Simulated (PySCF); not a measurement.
Mean harmonic wavenumber (cm⁻¹) of eight silicon and germanium compounds: PBE-D3(BJ) beside r2SCAN-D4, computed with PySCF for isolated molecules in the bases named; differences from unrounded values. The eight are the first of their class met in an unordered collection, after screening for sound electronic states; none was chosen by its value. Each level has its own optimised geometry.

```tsv
molecule	basis	r2SCAN-D4	PBE-D3(BJ)	difference
3-silyloxypropanenitrile (C3H7NOSi), SMILES N#CCCO[SiH3]	def2-SVP	1255	1221	-34
C3H6OSi, SMILES C#C[Si@@H](C)O	def2-SVP	1275	1244	-31
ClFH₅NSi₂, SMILES N[Si@@H](Cl)[SiH2]F	def2-SVP	1045	1017	-28
B(Cl)(Me)(OSiH3) (CH6BClOSi), SMILES [SiH3]OB(C)Cl	def2-SVP	1167	1136	-31
FH5O3Si2, SMILES O[Si]([SiH2]F)(O)O	def2-SVP	1023	995	-28
C₄H₆OSi, SMILES O=C1CC=C[SiH2]1	def2-SVP	1249	[?]	[?]
Si(Cl)2(F)(SiH3) (Cl2FH3Si2), SMILES [Si](Cl)(F)([SiH3])Cl	def2-SVP	774	[?]	[?]
C3H13NSi2, SMILES CNC(C)([SiH3])[SiH3]	def2-SVP	1285	[?]	[?]
```

**Question.** Complete the blanks. (Estimate from the structure and the level; the computed values follow.)

**Answer.** 
- C₄H₆OSi, SMILES O=C1CC=C[SiH2]1, PBE-D3(BJ): 1217
- C₄H₆OSi, SMILES O=C1CC=C[SiH2]1, difference: -32
- Si(Cl)2(F)(SiH3) (Cl2FH3Si2), SMILES [Si](Cl)(F)([SiH3])Cl, PBE-D3(BJ): 753
- Si(Cl)2(F)(SiH3) (Cl2FH3Si2), SMILES [Si](Cl)(F)([SiH3])Cl, difference: -22
- C3H13NSi2, SMILES CNC(C)([SiH3])[SiH3], PBE-D3(BJ): 1250
- C3H13NSi2, SMILES CNC(C)([SiH3])[SiH3], difference: -35

PBE-D3(BJ) lies below r2SCAN-D4 in 8 and above it in 0 of the eight; the mean signed difference is -30 and the largest -35 cm⁻¹.
